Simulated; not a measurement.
The gradient vanishes at this geometry of [GeO2F]−.

```xyz
4

Ge     0.0821     0.1422     0.0090
O      1.7127    -0.1497     0.0392
O     -0.9860     1.4084     0.0392
F     -0.8088    -1.4009    -0.0873
```
Charge -1, spin multiplicity 1.

Q: Minimum or saddle, according to PBE0-D3(BJ)/def2-TZVPD, restricted as run?

A: Minimum. Harmonic wavenumbers (cm⁻¹): 255, 273, 280, 601, 868, 977. The finite-difference Hessian keeps the D3 coordination weights fixed.
